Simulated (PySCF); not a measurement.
Which is lower?

The two ends of one reaction step of CH₈FNSi, singlet (PBE0-D4/def2-TZVP).

A:

Si1  (-1.642, 0.253, 0.063)
F2  (-1.924, -1.194, 0.728)
H3  (-1.223, 0.252, -1.363)
H4  (-0.929, 1.241, 0.915)
H5  (-3.048, 0.771, 0.020)
H6  (0.730, -0.935, 1.161)
N7  (0.562, -0.698, 0.191)
C8  (1.583, 0.200, -0.324)
H9  (0.538, -1.569, -0.326)
H10  (1.559, 1.130, 0.246)
H11  (1.351, 0.445, -1.362)
H12  (2.598, -0.208, -0.282)
(Å)

B:

```json
{"atom": "Si1", "x (Å)": "-1.1653", "y (Å)": "0.7704", "z (Å)": "-0.6003"}
{"atom": "F2", "x (Å)": "-0.6134", "y (Å)": "-1.4352", "z (Å)": "2.1458"}
{"atom": "H3", "x (Å)": "-0.7937", "y (Å)": "1.5396", "z (Å)": "-1.8219"}
{"atom": "H4", "x (Å)": "-1.2373", "y (Å)": "1.7059", "z (Å)": "0.5468"}
{"atom": "H5", "x (Å)": "-2.4548", "y (Å)": "0.0755", "z (Å)": "-0.8242"}
{"atom": "H6", "x (Å)": "-0.4221", "y (Å)": "-1.0856", "z (Å)": "1.2717"}
{"atom": "N7", "x (Å)": "0.0191", "y (Å)": "-0.4548", "z (Å)": "-0.1978"}
{"atom": "C8", "x (Å)": "1.4010", "y (Å)": "-0.0288", "z (Å)": "0.0273"}
{"atom": "H9", "x (Å)": "-0.0181", "y (Å)": "-1.2653", "z (Å)": "-0.8041"}
{"atom": "H10", "x (Å)": "1.4104", "y (Å)": "0.7792", "z (Å)": "0.7619"}
{"atom": "H11", "x (Å)": "1.8941", "y (Å)": "0.3299", "z (Å)": "-0.8828"}
{"atom": "H12", "x (Å)": "1.9853", "y (Å)": "-0.8520", "z (Å)": "0.4420"}
```

Program: PySCF 2.14 with density fitting (its default auxiliary sets; JK sets also for MP2 and CCSD(T)). Basis: def2-TZVPP. Cores are frozen in the correlated methods. B3LYP uses VWN-RPA correlation.

(1) Which structure is lower at CCSD(T), and by how much? (An estimate is asked for; the value comes from the calculation.)

No T1 diagnostic of these runs exceeds 0.010.

## Answers

(1) The calculation gives: A, by 13.68 kcal/mol (electronic energy, against the other). By their contacts, A is a complex of CH₅N ([CH3][NH2]) + SiH₃F ([F][SiH3]) and B is a complex of CH₇NSi ([CH3][NH][SiH3]) + HF.

All methods give the same order:

```tsv
method	E(B) − E(A) (kcal/mol)
SPW92	12.14
PBE-D4	12.10
r2SCAN-D4	14.47
PBE0-D4	12.83
B3LYP-D4	13.11
BHLYP-D4	14.59
wB97M-V	14.95
HF	15.88
MP2	13.02
CCSD	14.07
CCSD(T)	13.68
```

Labels in which every atom is bracketed show which atoms are joined, not bond orders.

For scale, one of the runs: CCSD(T)/def2-TZVPP, 247 basis functions, launched by `OMP_NUM_THREADS=4 python run.py`. Hardware: 4 CPU threads of an Arm Neoverse V1, shared host. Wall time 20 min; peak host memory 5.4 GiB.
